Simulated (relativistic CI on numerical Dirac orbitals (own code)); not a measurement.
Slater and spin-orbit integrals, Ts XCIII

These numbers are calculated, not measured: Dirac-Coulomb-Breit CI, separate exchange-only KLI orbitals for each configuration, a model potential for QED, unscaled Slater integrals (own radial code, finite nucleus).

Slater integrals F^k, G^k are unscaled and averaged over j, outside the closed core [Ne]; ζ comes from projecting the Hamiltonian with its Breit term on Σ l·s of the shell.

- 3s²3p⁶3d⁷: F^2(3d,3d) = 1.0417e+06, F^4(3d,3d) = 671870, ζ(3d) = 1.9232e+06 cm⁻¹; <r>(3d) = 0.09754, <r^2>(3d) = 0.01104 (bohr units).
- 3s²3p⁵3d⁸: ζ(3p) = 1.9498e+07, F^2(3d,3d) = 1.0412e+06, F^4(3d,3d) = 671520, F^2(3p,3d) = 923010, G^1(3p,3d) = 996090, G^3(3p,3d) = 654980, ζ(3d) = 1.9164e+06 cm⁻¹; <r>(3p) = 0.1033, <r^2>(3p) = 0.01263, <r>(3d) = 0.09757, <r^2>(3d) = 0.01105 (bohr units).
- 3s²3p⁴3d⁹: F^2(3p,3p) = 893530, ζ(3p) = 1.9504e+07, F^2(3p,3d) = 922810, G^1(3p,3d) = 996190, G^3(3p,3d) = 654950, ζ(3d) = 1.9097e+06 cm⁻¹; <r>(3p) = 0.1033, <r^2>(3p) = 0.01263, <r>(3d) = 0.09761, <r^2>(3d) = 0.01106 (bohr units).

Q: Give the Racah parameters of the d shell in 3s²3p⁶3d⁷.

A: B = F²/49 − 5F⁴/441 = 13641 cm⁻¹ and C = 35F⁴/441 = 53323 cm⁻¹.

Averages of the first 10 configurations, taken without configuration mixing, which lowers the lowest level and can move excited configurations by several eV; other configurations of the list can lie among them:

```csv
Configuration,Parity,States,Average energy above the lowest level (eV)
3s²3p⁶3d⁷,even,120,738.2
3s²3p⁵3d⁸,odd,270,2971.3
3s²3p⁴3d⁹,even,150,5219.4
3s3p⁶3d⁸,even,90,5858.8
3p⁶3d⁹,even,10,11001.5
3s²3p⁶3d⁶4s,even,420,5416.2
3s3p⁵3d⁹,odd,120,8089.0
3s²3p⁶3d⁶4p,odd,1260,6517.2
3s²3p⁶3d⁶4d,even,2100,7381.8
3s²3p⁴3d⁸4s,even,1350,9870.5
```

The run behind this took 1.1 s (wall time) on one thread (processor not recorded).
